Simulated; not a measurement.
Reactions of `CC[CH2][AlH2]`.

Calculated with an electronic-structure code (gas phase, PBE0-D4/def2-TZVP geometries, no zero-point term in ΔE). CCSD(T)/CBS adds triple-zeta CCSD(T) − MP2 to the extrapolated MP2 energy (def2 sets, frozen cores). This one scheme is used for every species. Functionals use def2-TZVPP. Triplets are unrestricted, without spin–orbit coupling. For Br outer-core shells are correlated without core-valence functions, which leaves a few kJ/mol of doubt a bond. Scalar relativity is left out up to krypton. One conformer a species, not always the lowest. Close contacts that the SMILES don't draw, and that count in the energies: H···Al 1.99 Å in `[AlH2][SiH2][SiH]1C[SiH2]1`.

| reaction | PBE-D4 (kJ/mol) | ωB97M-V (kJ/mol) | CCSD(T)/CBS(def2) (kJ/mol) |
| --- | --- | --- | --- |
| `CC[CH2][AlH2]` + `NB(O)O[SiH3]` → `COB(N)O[SiH3]` + `C[CH2][AlH2]` | 51 | 53 | 57 |
| `CC[CH2][AlH2]` + `F[SiH2][SiH]1C[SiH2]1` → `[AlH2][SiH2][SiH]1C[SiH2]1` + `CCCF` | 124 | 154 | 156 |
| `CC[CH2][AlH2]` + `SBS` → `[AlH2][S]BS` + `CCC` | -119 | -116 | -122 |
| `CC[CH2][AlH2]` + H₂ → `C[CH2][AlH2]` + CH₄ | -65 | -68 | -65 |
| `CC[CH2][AlH2]` + `O[SiH](O)Br` → `O[SiH](Br)[O][AlH2]` + `CCC` | -167 | -180 | -183 |
| `CC[CH2][AlH2]` + `CBr` → `CCCCBr` + `[AlH3]` | 23 | 21 | 17 |
| `CC[CH2][AlH2]` + `BN` → `B[NH][AlH2]` + `CCC` | -87 | -95 | -98 |
| `CC[CH2][AlH2]` → `C[CH2][AlH2]` + `[CH2]` (triplet) | 442 | 439 | 438 |
| `CC[CH2][AlH2]` + `OCS` → `[AlH2][CH2]OCS` + `CC` | 24 | 29 | 32 |

Largest T1 diagnostic: 0.014, for `[AlH2][SiH2][SiH]1C[SiH2]1`.

Wall times of runs on species here (2 to 14 atoms): PBE-D4/def2-TZVPP single point (23 runs), 0.1 to 8 s each on 2 to 4 threads, plus one NVIDIA H100 GPU for 2 of the runs; PBE0-D4/def2-TZVP vibrational analysis (18 runs), 0.15 s to 2.7 min each on 2 to 4 threads, plus one NVIDIA H100 GPU for one of the runs. They ran on various AMD EPYC, Arm Neoverse and Intel Xeon processors (where recorded). Some hosts and some GPUs were shared, and the program was a development build.
